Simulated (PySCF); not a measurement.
Ionisation energy of Np⁷⁸⁺ by level of theory

Np⁷⁸⁺ [Ne] 3s2 3p3 (4S) → Np⁷⁹⁺ [Ne] 3s2 3p2 (3P), as a difference of total energies. Computed with PySCF 2.14 in an uncontracted even-tempered set (16 s from 28 bohr⁻², ratio 2.5; 13 p from 37 bohr⁻², ratio 2.5; 4 d from 140 bohr⁻², ratio 2.7; 4 f from 210 bohr⁻², ratio 2.7), with the spin-free X2C one-electron Hamiltonian (Gaussian nucleus). Correlated levels: outer shells: 1s2 frozen; virtual orbitals above 40 to 60 times the deepest correlated orbital energy dropped. The calculations carry no spin-orbit coupling.

```json
{"method": "UHF", "ionisation energy (eV)": "10820.5"}
{"method": "LDA", "ionisation energy (eV)": "10818.7"}
{"method": "PBE", "ionisation energy (eV)": "10820.7"}
{"method": "PBE0", "ionisation energy (eV)": "10821.0"}
{"method": "r2SCAN", "ionisation energy (eV)": "10822.9"}
{"method": "M06", "ionisation energy (eV)": "10821.5"}
{"method": "B3LYP", "ionisation energy (eV)": "10821.5"}
{"method": "MP2 (outer shells)", "ionisation energy (eV)": "10821.3"}
{"method": "SCS-MP2 (outer shells)", "ionisation energy (eV)": "10821.0"}
```

Spin-orbit coupling is strong in these open shells (close to jj coupling). The scalar numbers leave it out and a first-order estimate fails, so it can dominate the gap to the real levels.

The ground level that NIST lists for one species does not belong to the high-spin term computed here, so part of any gap is the choice of state.

Breit and QED terms and the two-electron picture change are absent.

For comparison: 10470 ± 120 eV (theoretical estimate listed by NIST; NIST Atomic Spectra Database, ionization energies).
